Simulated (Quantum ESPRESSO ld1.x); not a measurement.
Results of a calculation; reference values are marked as such.
How relativity changes the ionisation of neutral plutonium ([Rn] 5f6 7s2) to Pu+ ([Rn] 5f6 7s1). Spin-unpolarised spherical Kohn-Sham, PBE, point nucleus, ld1.x of Quantum ESPRESSO 7.5. A level marked "c x" has the speed of light scaled by that factor and shares open shells by 2j + 1; other Dirac levels either fill j = l - 1/2 first or share by 2j + 1.

level               E(Pu) (hartree)  E(Pu+) (hartree)  IE (eV)   HOMO  <r> HOMO (bohr)
non-rel.                 -27012.922        -27012.726    5.332     7s            4.833
scalar-rel.              -29571.054        -29570.821    6.327     5f            1.442
Dirac, 2j+1 shares        -29692.02         -29691.79    6.349  5f7/2            1.488
Dirac, low j first        -29692.15         -29691.91    6.310  5f5/2            1.432
Dirac, c x 3              -27245.98         -27245.78    5.397  7s1/2            4.774
Dirac, c x 100            -27013.13         -27012.93    5.332  7s1/2            4.833

NIST Atomic Spectra Database: 6.026 eV (measured). The relativistic part of the total energy of Pu is -2679 hartree (Dirac, low j first), 9.9 % of the non-relativistic value. Spin polarisation and multiplet splitting of open shells are left out at every level.

Beside tabulated values, note that relativity, absent from the non-relativistic runs, is large for the heavy elements, and spin-unpolarised runs miss the spin-polarisation part of the exchange energy of open shells, and scalar-relativistic runs lack spin-orbit coupling.

Time and hardware: 12 timed runs behind this took 0.71 to 2.1 s of wall time each (median 1.2 s), on one thread (processor not recorded).
